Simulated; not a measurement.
System: palladium atom, Pd, charge 0, multiplicity 1.

Quantity: ionisation energy (to the doublet state of charge +1; each state is the SCF solution reached for its spin), in eV. Frozen core in correlated methods unless marked; unrestricted references for open shells; no spin-orbit coupling. Frozen are the shells of the preceding noble gas and the d and f shells that filled before the atom's block. Past Kr the def2 sets carry scalar-relativistic core potentials. CBS marks a two-point X^-3 extrapolation of the correlation energy; Hartree-Fock from the larger set. The bracket is a focal-point correction in the basis named.

| level | program | ionisation energy (eV) |
|---|---|---|
| PBE/def2-TZVPD | unnamed code | 8.70 |
| r2SCAN/def2-TZVPD | unnamed code | 8.37 |
| PBE0/def2-TZVPD | unnamed code | 8.35 |
| CAM-B3LYP/def2-TZVPD | unnamed code | ? |
| wB97X-V/def2-TZVPD | unnamed code | 8.24 |
| B2PLYP/def2-TZVPD | unnamed code | 8.23 |
| MP2/def2-SVPD | unnamed code | 7.89 |
| MP2/def2-QZVPPD | unnamed code | 8.67 |
| RI-MP2/def2-TZVPPD | unnamed code | ? |
| RI-MP2/def2-QZVPPD | unnamed code | 8.67 |
| RI-MP2/CBS(def2-TZVPPD,def2-QZVPPD) | unnamed code | ? |
| SCS-MP2/def2-SVPD | unnamed code | ? |
| SCS-MP2/def2-TZVPPD | unnamed code | 8.18 |
| SCS-MP2/def2-QZVPPD | unnamed code | 8.43 |
| CCSD/def2-TZVPPD | unnamed code | 7.90 |
| CCSD/def2-QZVPPD | unnamed code | 8.08 |
| CCSD/CBS(def2-TZVPPD,def2-QZVPPD) | unnamed code | 8.18 |
| CCSD(T)/def2-SVPD | unnamed code | 7.75 |
| CCSD(T)/def2-TZVPPD | unnamed code | ? |
| RI-MP2/CBS(def2-TZVPPD,def2-QZVPPD)+[CCSD(T)-MP2]/def2-TZVPPD | unnamed code | 8.50 |
| CCSD(T)/CBS(def2-TZVPPD,def2-QZVPPD) | unnamed code | 8.47 |

Problem. Some entries are withheld; supply them.

Solution. 
- CAM-B3LYP/def2-TZVPD, ionisation energy (eV): 8.45
- RI-MP2/def2-TZVPPD, ionisation energy (eV): 8.40
- RI-MP2/CBS(def2-TZVPPD,def2-QZVPPD), ionisation energy (eV): 8.85
- SCS-MP2/def2-SVPD, ionisation energy (eV): 7.72
- CCSD(T)/def2-TZVPPD, ionisation energy (eV): 8.05

The program is an electronic-structure code.
